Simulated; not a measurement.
Results of a calculation; reference values are marked as such.
All-electron atom: Sm2+ in [Kr] 4d10 4f7 5s2 5p5 (not the ground configuration).

Level of theory: Dirac Kohn-Sham, LDA (Slater exchange, Perdew-Wang correlation), spin-unpolarised, spherical densities, finite nucleus; open shells are shared between the two j in proportion to 2j + 1; Fermi nuclear charge, rms radius 5.0819 fm (a radial shooting solver on a logarithmic mesh with Libxc functionals).

Energy parts (eV):
| part | energy |
|---|---|
| total | -283682.94 |
| kinetic | 307470.42 |
| electron-nucleus | -694621.21 |
| Hartree | 109697.00 |
| exchange-correlation | -6229.16 |

Orbitals (lengths in bohr, moments of r in powers of bohr):
orbital     occ.  eigenvalue (eV)      <r^4>  small-component weight
1s1/2          2        -46592.47  1.321e-06                5.30e-02
2s1/2          2        -7620.166  0.0002118                1.17e-02
2p1/2          2        -7227.151  0.0001316                1.17e-02
2p3/2          4        -6624.973  0.0001697                1.09e-02
3s1/2          2        -1676.250   0.008365                3.65e-03
3p1/2          2        -1506.581   0.007649                3.60e-03
3p3/2          4        -1384.676   0.009259                3.37e-03
3d3/2          4        -1089.098   0.006806                3.25e-03
3d5/2          6        -1062.584   0.007222                3.19e-03
4s1/2          2        -340.5772     0.2112                1.15e-03
4p1/2          2        -275.5707     0.2433                1.08e-03
4p3/2          4        -248.7698     0.2953                9.97e-04
4d3/2          4        -141.6303     0.4418                8.35e-04
4d5/2          6        -136.8650     0.4708                8.13e-04
5s1/2          2         -56.0661      7.616                2.38e-04
5p1/2    1.66667         -38.7501      13.01                1.86e-04
5p3/2    3.33333         -35.2299      16.34                1.67e-04
4f5/2          3         -14.1802      7.467                4.16e-04
4f7/2          4         -13.6719      8.271                4.06e-04

The highest occupied level is 4f7/2 at -13.672 eV. Summed over all electrons, <r^2> = 40.94 bohr^2, which gives a Langevin (diamagnetic) susceptibility term of -32.4 x 10^-6 cm^3/mol.

Time and hardware: the run behind this took 0.13 s of wall time on one thread (processor not recorded).
